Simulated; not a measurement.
All-electron atom: Pu V in [Rn] 5f4. All-electron calculation, scalar-relativistic Kohn-Sham, PBE, spin-polarised, spherical densities, finite nucleus; open shells are filled with parallel spins first (spin-orbit coupling, left out, can overturn this in heavy ions); Fermi nuclear charge, rms radius 5.8948 fm. Program: a radial shooting solver on a logarithmic mesh with Libxc functionals.

Normalised radial functions P(r) = r R(r), r in bohr:

r	5d down	6s up
0.0006182	0.0000	0.0543
0.0008312	0.0000	0.0659
0.001109	0.0000	0.0787
0.001491	0.0001	0.0932
0.001988	0.0002	0.1081
0.002673	0.0004	0.1227
0.003565	0.0008	0.1341
0.004793	0.0018	0.1394
0.006393	0.0039	0.1332
0.008595	0.0083	0.1089
0.01146	0.0170	0.0622
0.01529	0.0342	-0.0092
0.02056	0.0676	-0.0998
0.02742	0.1248	-0.1794
0.03686	0.2182	-0.2061
0.04916	0.3408	-0.1305
0.0661	0.4655	0.0566
0.08816	0.5032	0.2488
0.1185	0.3366	0.2631
0.1581	-0.0713	-0.0069
0.2125	-0.5599	-0.3545
0.2835	-0.7035	-0.3185
0.3811	-0.2167	0.2004
0.5083	0.6352	0.5851
0.6834	1.2349	0.2327
0.9115	1.1610	-0.5728
1.226	0.6720	-1.0359
1.635	0.2534	-0.8406
2.198	0.0553	-0.3842
2.931	0.0067	-0.1014
3.941	0.0003	-0.0128
5.256	0.0000	-0.0007

5d down: eigenvalue -148.32 eV, 2 radial nodes at r = 0.152, 0.412 bohr, <r> = 0.837 bohr, 90 % of the charge inside 1.22 bohr. 6s up: eigenvalue -90.532 eV, 5 radial nodes at r = 0.0148, 0.0611, 0.157, 0.345, 0.746 bohr, <r> = 1.38 bohr, 90 % of the charge inside 1.94 bohr.

Cost: the calculation behind this took 0.31 s on one thread (processor not recorded).
